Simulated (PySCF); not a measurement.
## Löwdin shares of the frontier orbitals

Compound: C2H8N2Si2.
Cartesian coordinates in Å at the GFN2-xTB level; atoms count from 1:
```xyz
14
C2H8N2Si2 angstrom
N     -1.278    1.644   -1.842
C     -1.440    0.638   -1.316
C     -1.588   -0.590   -0.617
Si    -0.735   -0.464    1.115
Si     1.490    0.123    0.907
N      1.777    0.366   -0.774
H     -2.650   -0.818   -0.515
H     -1.121   -1.383   -1.203
H     -1.566    0.486    1.870
H     -1.000   -1.784    1.707
H      1.816    1.268    1.778
H      2.423   -0.951    1.266
H      1.150    0.951   -1.305
H      2.721    0.514   -1.093
```

Computed with TDDFT CAM-B3LYP/def2-SVPD, vertical, gas phase, core orbitals frozen in the response in PySCF.

Kohn–Sham orbitals with the atoms that hold most of them (Löwdin shares over 4%, at most four atoms; ? is withheld):

```
orbital  ε (eV)                             atoms
 HOMO-3  -11.00     N1 35%, C2 26%, Si4 8%, C3 8%
 HOMO-2  -10.39  Si4 21%, N1 20%, C2 14%, Si5 10%
 HOMO-1  -10.03                                 ?
   HOMO   -8.96  N6 56%, Si5 16%, H11 10%, H14 5%
   LUMO       ?                                 ?
 LUMO+1    1.04  Si4 31%, Si5 20%, H10 13%, N1 8%
 LUMO+2    1.10   Si4 34%, Si5 12%, H9 11%, C3 9%
```

(1) Which atoms hold the HOMO-1, and with what shares?

(2) Which atoms hold the LUMO, and with what shares?

(3) What is the LUMO energy, and the HOMO–LUMO gap?

## Answers

(1) Si4 (bonded to C, Si and 2 H) 20%; Si5 (bonded to N, Si and 2 H) 18%; C3 (bonded to C, Si and 2 H) 15%; N1 (bonded to C) 14%. By element: silicon 39%, carbon 15% or more, nitrogen 14% or more.

(2) Si4 (bonded to C, Si and 2 H) 25%; Si5 (bonded to N, Si and 2 H) 24%; C3 (bonded to C, Si and 2 H) 8%; C2 (bonded to C and N) 7%. By element: silicon 49%, carbon 15%.

(3) ε(LUMO) = 0.15 eV; the gap is 9.11 eV (0.3348 hartree).

Question: How does S1 compare with the orbital gap of 9.11 eV?

Answer: S1 is at 5.80 eV (f = 0.0040), 3.32 eV below the gap, made of HOMO→LUMO (93%). Without the coupling terms of the response equations the lowest excitation would equal the gap.

Next come S2 at 6.83 eV (f 0.0037), HOMO→LUMO+1 (64%), HOMO-1→LUMO (15%); S3 at 6.90 eV (f 0.054), HOMO-1→LUMO (52%), HOMO→LUMO+1 (20%), HOMO-2→LUMO (15%); S4 at 7.32 eV (f 0.027), HOMO→LUMO+3 (49%), HOMO→LUMO+2 (21%); S5 at 7.46 eV (f 0.0057), HOMO-1→LUMO+4 (22%), HOMO-2→LUMO+4 (20%), HOMO-1→LUMO+1 (10%).

Time: 28 s wall. Hardware: one thread, Arm Neoverse V2, on a shared host.

One conformer stands for the species.
